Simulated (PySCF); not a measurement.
Lr⁷⁵⁺: ionisation energy

Lr⁷⁵⁺ [Ar] 3d10 (1S) → Lr⁷⁶⁺ [Ar] 3d9 (2D), as a difference of total energies. Computed with PySCF 2.14 in an uncontracted even-tempered set (16 s from 26 bohr⁻², ratio 2.5; 13 p from 34 bohr⁻², ratio 2.5; 7 d from 34 bohr⁻², ratio 2.5; 4 f from 130 bohr⁻², ratio 2.7; 3 g from 200 bohr⁻², ratio 2.7), with scalar relativity by spin-free X2C-1e. Correlated levels: outer shells: [Ne] frozen; virtual orbitals above 40 to 60 times the deepest correlated orbital energy dropped. The calculations carry no spin-orbit coupling.

```csv
method,ionisation energy (eV)
UHF,10060.1
LDA,10053.7
PBE,10053.1
PBE0,10055.4
r2SCAN,10056.6
M06-2X,10060.6
TPSS,10051.4
MP2 (outer shells),10061.8
SCS-MP2 (outer shells),10061.5
```

A first-order spin-orbit estimate (lowest level to lowest level, LS coupling) adds -127.7 eV.

Breit and QED terms and the two-electron picture change are absent.

For comparison: 9920 ± 100 eV (theoretical estimate listed by NIST; NIST Atomic Spectra Database, ionization energies).
